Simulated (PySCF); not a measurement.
Ligands exchanged one at a time, Ga Cl-Br. All species are isolated molecules in the gas phase. Strings in code marks are SMILES.

The dipole moment from two functionals at the same geometries (PBE0-D3(BJ)/def2-TZVP), both in PySCF: PBE-D3(BJ)/def2-TZVP and PBE0-D3(BJ)/def2-TZVP. 

```
species                                          PBE-D3(BJ)/def2-TZVP (D)  PBE0-D3(BJ)/def2-TZVP (D)
-----------------------------------------------  ------------------------  -------------------------
0 of 3 Cl replaced by Br (`[Cl][Ga]([Cl])[Cl]`)                      0.00                       0.00
1 of 3 Cl replaced by Br (`[Cl][Ga]([Cl])[Br]`)                      0.32                       0.33
2 of 3 Cl replaced by Br                                             0.30                       0.31
3 of 3 Cl replaced by Br (`[Br][Ga]([Br])[Br]`)                      0.00                       0.00
```

Over these rows, drawn at random from the members with no instability flagged (it was tested for open shells, ions and some series alone), PBE-D3(BJ) and PBE0-D3(BJ) agree to within 0.01 D, with PBE slightly lower for the two mixed halides. The dipoles of GaCl₃ and GaBr₃ vanish by symmetry with either functional.
